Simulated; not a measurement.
Which method gave which barrier?

Saddle point of C₂H₇AlO, closed shell (C₂H₇AlO ([CH3][CH2][AlH][OH]) → AlHO ([O][AlH]) + C₂H₆ (CC); bonds formed: C2–H5; bonds broken: Al1–C2, O4–H5), PBE0-D4/def2-TZVP structure:

```
11
angstrom
Al -0.1029 -0.5752 1.6553
C -0.0976 0.6955 -0.0966
C 0.0331 -0.2596 -1.2793
O 1.3654 0.0044 2.0707
H 0.8298 0.5739 0.8464
H -1.3853 -1.4782 1.7635
H -1.1541 0.8987 0.1495
H 0.2961 1.6867 -0.3388
H 1.0849 -0.4261 -1.5197
H -0.4616 0.1224 -2.1755
H -0.4077 -1.2428 -1.0756
```

Computed with an electronic-structure code (basis: def2-TZVPP, with def2-QZVPP for the basis limit); correlated methods freeze the cores. Extrapolation: Hartree–Fock as exp(−7.88 √X), correlation as X^−2.97. Four methods, as single points on the PBE0-D4 structures, gave these electronic barriers from the start structure: 244.8, 264.3, 300.6, 352.7 kJ/mol.

**Question.** The methods were, in alphabetical order, BHLYP-D4, BLYP-D4, HF, PBE0-D4. Which gave which? (A judgement: the text doesn't fix the answer.)

**Answer.** Computed: BLYP-D4 244.8; PBE0-D4 264.3; BHLYP-D4 300.6; HF 352.7 kJ/mol. For comparison, CCSD(T) at an estimated basis limit (MP2 extrapolated from triple and quadruple zeta, plus CCSD(T) − MP2 in triple zeta) gives 274.0 kJ/mol.

T1 diagnostic: at most 0.023.

Labels in which every atom is bracketed show which atoms are joined, not bond orders.

For scale, one of the runs: CCSD(T)/def2-TZVPP, 233 basis functions, launched by `dft run in.yaml --threads 4 --pin off --events-out ev --progress --plain --max-ram 9574MiB`. Hardware: 4 CPU threads of an AMD EPYC, shared host. Wall time 98 s; peak host memory 4.1 GiB.
